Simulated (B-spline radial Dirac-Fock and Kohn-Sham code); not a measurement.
# The free plutonium atom: differential elastic cross section for electrons at 200 keV

Method: relativistic (Dirac) partial waves in the static field of the Dirac-Fock atom with Furness-McCarthy exchange, without polarisation or absorption potentials. Computed with a radial atomic solver.

Input of the calculation (task.json; shells as n, l, electrons):

```json
{"items": [{
  "Z": 94,
  "q": 0,
  "cfg": [[1, 0, 2], [2, 0, 2], [2, 1, 6], [3, 0, 2], [3, 1, 6], [3, 2, 10], [4, 0, 2], [4, 1, 6], [4, 2, 10], [4, 3, 14], [5, 0, 2], [5, 1, 6], [5, 2, 10], [5, 3, 6], [6, 0, 2], [6, 1, 6], [7, 0, 2]],
  "A": 244,
  "rrms": 5.8948,
  "do": "elastic",
  "energies": [[200000, 0]],
  "theta": [0, 1, 2, 3, 5, 7, 10, 15, 20, 25, 30, 40, 50, 60, 70, 80, 90, 100, 110, 120, 130, 140, 150, 160, 170, 180]
}]}
```

Launch: `python xray2_run.py task.json out`

```
θ (°)  dσ/dΩ (a₀²/sr)  Sherman function
    0            2000             0.000
    1             152             0.000
    2            25.1             0.000
    3            7.46             0.000
    5            1.48             0.000
    7           0.480             0.000
   10           0.142             0.001
   15          0.0332             0.004
   20          0.0118             0.011
   25         0.00528             0.020
   30         0.00276             0.029
   40         0.00105             0.035
   50        0.000537             0.010
   60        0.000325            -0.046
   70        0.000218            -0.126
   80        0.000155            -0.220
   90        0.000116            -0.317
  100        8.92e-05            -0.411
  110        7.06e-05            -0.490
  120        5.73e-05            -0.546
  130        4.77e-05            -0.568
  140        4.07e-05            -0.546
  150        3.59e-05            -0.474
  160        3.26e-05            -0.351
  170        3.08e-05            -0.187
  180        3.02e-05             0.000
```

The total elastic cross section is 0.760 a₀², the first transport cross section 0.00252 a₀² and the second, weighted with (3/2) sin²θ, 0.00563 a₀². The mean deflection is ⟨1 − cos θ⟩ = 0.00331, and 0.052 % of the collisions scatter beyond 90°.
